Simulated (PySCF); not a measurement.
# CH5BF3(-): borohydride and fluoroform

A complex built from borohydride and fluoroform; charge -1, singlet.

Parts: 1 = borohydride ([BH4-]), atoms 1–5, charge -1; 2 = fluoroform (FC(F)F), atoms 6–10.

```xyz
10

B     0.167   -0.087    0.024
H     0.608   -0.896    0.861
H     1.118    0.361   -0.655
H    -0.653   -0.641   -0.733
H    -0.397    0.858    0.623
F    -0.106    4.061   -0.282
C     0.202    3.134   -1.200
F     1.385    3.481   -1.727
F    -0.709    3.228   -2.177
H     0.234    2.117   -0.759
```
(Å; atoms numbered from 1)

In these coordinates B1···H10 is 2.340 Å. Part 2 is then moved rigidly along that line, all else held; at short range other atoms may come into contact.

The starting structure comes from a short search with a few starts; no frequency run checks that it is a minimum, and another way of binding may lie lower.

These are computed values: PBE0-D3(BJ)/def2-SVPD interaction energy, counterpoise and uncorrected, gas phase (PySCF). The geometry comes from PBE0-D3(BJ)/def2-SVP.

Energies in kcal/mol, cluster less frozen parts; CP is counterpoise-corrected. Electrostatic, Pauli, orbital and dispersion terms sum to the uncorrected value; Pauli holds the exchange-correlation of the frozen density too, and orbital the superposition error (at most 1.39 kcal/mol here).

Results

```
B1···H10 (Å)      CP  uncorrected  electrostatic  Pauli  orbital  dispersion
       1.872   -8.58        -9.98         -29.90  39.42   -18.47       -1.03
       1.989  -11.77       -13.08         -25.33  28.09   -14.87       -0.97
       2.106  -13.61       -14.83         -21.74  19.86   -12.05       -0.91
       2.223  -14.51       -15.65         -18.92  13.93    -9.82       -0.85
       2.340  -14.78       -15.85         -16.68   9.68    -8.07       -0.78
       2.457  -14.63       -15.64         -14.88   6.65    -6.69       -0.72
       2.574  -14.23       -15.17         -13.41   4.51    -5.61       -0.67
       2.925  -12.35       -13.13         -10.30   1.23    -3.55       -0.50
       3.510   -9.12        -9.58          -7.38  -0.01    -1.90       -0.29
       4.680   -5.13        -5.30          -4.49  -0.03    -0.70       -0.08
       7.020   -2.29        -2.29          -2.17   0.00    -0.11       -0.01
```

The 11 runs took 3.9 min in all, one thread each of Arm Neoverse N1 on a shared host, launched as `OMP_NUM_THREADS=1 python cluster_run.py task.json out`.
